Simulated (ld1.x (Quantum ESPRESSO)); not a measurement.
## Configuration tests for Eu (TM)

| Item | Value |
| --- | --- |
| Element | europium (Eu) |
| Generator | ld1.x (Quantum ESPRESSO) 7.5 |
| Type | norm-conserving Troullier–Martins (Kleinman–Bylander form) |
| Functional | LDA (PZ) |
| Relativity | non-relativistic |
| Frozen core | [Kr] 4d10 |
| Valence charge | 17 |
| Reference configuration | 4f6.5 5s2 5p6 5d0.5 6s2 6p0 |
| Partial waves | 5p (bound): rc 2.15 bohr; 5d (bound): rc 3.20 bohr; 4f (bound): rc 1.00 bohr; 5s (bound): rc 1.40 bohr |
| Local potential | the s channel |
| Core correction | a·sin(br)/r model core inside 1.00 bohr |

Occupied shells without a wave of their own: 6s. They enter only through the test configuration that unscreens the potential, and ld1.x also counts them in the model core charge.

Energies are relative to the spin-unpolarised reference configuration 4f6.5 5s2 5p6 5d0.5 6s2 6p0; without spin polarisation the order of configurations can differ from experiment. Spin-polarised rows fill each open shell by Hund’s rule, majority spin first. Not all tests gave a result: 2 of 9 tests not solved or not reliable. The frozen-core shift is the all-electron ΔE with the core orbitals held at their reference shape minus the fully relaxed ΔE.

ld1.x takes every shell without a wave as core, so the model core holds the 6s electrons as well and exchange and correlation see them twice. This cancels in the reference configuration, but the file is broken for other ones, and its errors say nothing about a proper core correction.

```csv
valence configuration,charge,ΔE all-electron (eV),error AE − PS (meV),frozen-core shift (meV)
4f7 5s2 5p6 5d0 6s1 6p0,+1,3.237,-282,+35
4f7 5s2 5p6 5d0 6s0 6p0,+2,13.978,-942,+37
4f6 5s2 5p6 5d0 6s2 6p0,+1,11.142,-92,+44
4f7 5s2 5p6 5d0 6s0 6p1,+1,6.003,-323,+36
4f6 5s2 5p6 5d1 6s1 6p0,+1,10.229,-284,+47
4f6.5 5s2 5p6 5d0.5 6s2 6p0 (spin-polarised),0,-7.630,+4941,n/a
4f7 5s2 5p6 5d0 6s2 6p0 (spin-polarised),0,-10.877,+5158,+81
```

These tests converged, but a pseudo level misses the all-electron one widely, so the file describes the atom poorly there or has found another state: 4f7 5s2 5p6 5d0 6s0 6p0: empty 6s by 6.4 eV.

Note: ghost state, extra bound levels that the all-electron valence spectrum of the same l lacks: p at -366.2 eV. A true bound ghost makes a file unfit for plane-wave use.

The calculation behind this took 3.8 s of wall time on one thread (processor not recorded).
